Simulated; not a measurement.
Total energies of InCl2(nPr) (C3H7Cl2In) from the program at PBE0-D4/def2-TZVPD, gas phase (1 Eh = 27.2114 eV = 2625.5 kJ/mol). The reference geometry is relaxed at r2SCAN-D4/def2-SVP.

| state | geometry | energy (Eh) |
| --- | --- | --- |
| charge 0 singlet | reference | -1228.80935 |
| charge -1 doublet | reference | -1228.82691 |
| free In atom (doublet) | – | -190.11403 |
| free Cl atom (doublet) | – | -459.99797 |
| free C atom (triplet) | – | -37.80543 |
| free H atom (doublet) | – | -0.50104 |

In the def2 sets In takes a core potential; there is no spin–orbit coupling.

Q: Work out the vertical electron affinity, to the doublet.

A: E(charge 0 singlet) − E(charge -1 doublet) = -1228.80935 − (-1228.82691) = 0.01756 Eh = 0.48 eV.

Q: What is the binding energy per atom against free atoms?

A: Atoms: 1 × (-190.11403) + 2 × (-459.99797) + 3 × (-37.80543) + 7 × (-0.50104) = -1227.03354 Eh. Binding: -1227.03354 − (-1228.80935) = 1.77581 Eh = 48.32 eV, or 3.72 eV for each of 13 atoms (no zero-point energy, no counterpoise term).

At PBE0-D4/def2-TZVPD the highest occupied level of the charge -1 doublet lies above zero (up to 0.88 eV). Energy differences disagree on whether the electron is bound (positive means bound): 0.48 eV (vertical, against the charge 0 singlet, at PBE0-D4/def2-TZVPD), but -0.10 eV at LC-ωPBE (ω = 0.10 bohr⁻¹)/def2-SVP.

Time and hardware: of two timed runs behind this (PBE0-D4/def2-TZVPD single point; inputs of 13 atoms), the shorter took 6.5 s of wall time and the longer 9.5 s, on one NVIDIA H100 GPU, with 2 threads of AMD EPYC 7R13. The hosts and some GPUs were shared with other jobs. The program was a development build.
